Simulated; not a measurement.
Two isomers of C3H8OSi: A = `C=C[SiH](C)O`, B = `OC1([SiH3])CC1`.

Program: an electronic-structure code. Geometries: PBE0-D4/def2-TZVP. ΔE: electronic, gas phase. CCSD(T)/CBS adds triple-zeta CCSD(T) − MP2 to the extrapolated MP2 energy (def2 sets, frozen cores). Functionals use def2-TZVPP. B3LYP here is the variant with VWN-RPA as its local correlation; programs differ in this. One conformer a species, not always the lowest.

Q: Which is lower in electronic energy at CCSD(T)/CBS, and by how much? (Estimate.)

A: Computed: A, by 249.6 kJ/mol.

Q: Give E(B) − E(A) in kJ/mol with B3LYP, CCSD/def2-TZVPP, B3LYP-D4, r2SCAN-D4, MP2/def2-TZVPP, CCSD(T)/def2-TZVPP, ωB97M-V. (Best estimate.)

A: the program gave: B3LYP 248.9, CCSD/def2-TZVPP 245.9, B3LYP-D4 248.1, r2SCAN-D4 237.5, MP2/def2-TZVPP 242.7, CCSD(T)/def2-TZVPP 244.7, ωB97M-V 238.7. None reverses the order clearly.

Largest T1 diagnostic: 0.011.

In def2-TZVPP, CCSD(T) changes the Hartree–Fock value by −17.7 kJ/mol (the triples alone add −1.2 kJ/mol) and MP2 changes it by −19.7 kJ/mol.

Wall-clock times of runs on species here (13 atoms): PBE0-D4/def2-TZVPP single point (2 runs), 2.2 to 5.5 s each; PBE0-D4/def2-TZVP vibrational analysis, 5.1 min. They ran on 4 threads of Intel Xeon Platinum 8488C (where recorded). Some hosts were shared, so the times are rough. The program was a development build.
